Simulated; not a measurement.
Geometry (Å), basis aug-cc-pVQZ:
```xyz
3

C      0.00000     0.00000    -1.36999
C      0.00000     0.00000    -0.00256
N      0.00000     0.00000     1.17647
```

Output of a run of the program:

```
Functional definition: HF
integrals: 0.18 GiB planned
227 factors; integrals over basis functions are off by at most 9.7e-1 eV
504 factors; integrals over basis functions are off by at most 5.4e-1 eV
mean field: 0.59 GiB planned
mean field evaluation 1: about -3539.4481 eV, gradient 1.4e1 eV
mean field evaluation 2: about -3541.0780 eV, gradient 7.1e0 eV
mean field evaluation 4: about -3541.5907 eV, gradient 1.5e0 eV
mean field evaluation 8: about -3541.6533 eV, gradient 1.2e-2 eV
mean field -3541.65325440 eV, -130.1533564804 hartree, gradient 8.3e-6 eV, S^2 2.210015; 0 other end points of the search recorded, 0 dependent functions left out
3 core orbitals not correlated
reference -3541.65325440 eV, -130.1533564804 hartree; 8, 6 occupied and 229, 231 virtual orbitals, 504 factors
second order -12.45035656 eV of doubles, -0.00000000 eV of singles
Total energy: -3554.10361096 eV, -130.6108986447 hartree
```

Problem. Write an input that produces this run.

Solution. Several could match; the one computed here: 
Input:
```yaml
crystal:
  periodic: [false, false, false]
  atoms:
    - {symbol: C, position_ang: [-0.00000000, -0.00000000, -1.36999048]}
    - {symbol: C, position_ang: [-0.00000000, -0.00000000, -0.00255813]}
    - {symbol: N, position_ang: [0.00000000, 0.00000000, 1.17647024]}
basis:
  gaussian:
    orbitals: aug-cc-pVQZ
    fitting: {mean_field: def2-universal-jkfit, correlation: aug-cc-pVQZ-RIFIT.json}
total_charge: -1
magnetization: {spin_polarized: true, initial_magnetization: 2}
correlation: {method: mp2, electrons: outside_noble_gas}
```
A basis named .json is the Basis Set Exchange file of that set.

The determinant is spin-contaminated: <S^2> is 2.21 against 2.00 for a pure state.
